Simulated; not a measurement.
Be(CN)2 (BeC₂N₂). The state is a singlet with charge 0. Geometry B3LYP-D4/def2-TZVP; atoms count from 1.

```xyz
5

Be    0.001   -0.001    0.009
C     0.318   -1.587   -0.285
N     0.535   -2.701   -0.497
C    -0.315    1.587    0.291
N    -0.538    2.703    0.483
```

Question: Estimate the Mulliken populations from the PBE0/def2-TZVP orbitals of the program.

Answer: 
| atom | charge (e) |
| --- | --- |
| Be1 | 0.44 |
| C2 | -0.23 |
| N3 | 0.01 |
| C4 | -0.23 |
| N5 | 0.01 |
Mulliken values and Mayer orders depend strongly on the basis.

Question: And the Mayer bond orders between bonded heavy atoms (over 0.3)?

Answer: Be1–C2 0.98 (1.64 Å); Be1–C4 0.98 (1.64 Å); C2–N3 2.86 (1.15 Å); C4–N5 2.86 (1.15 Å).
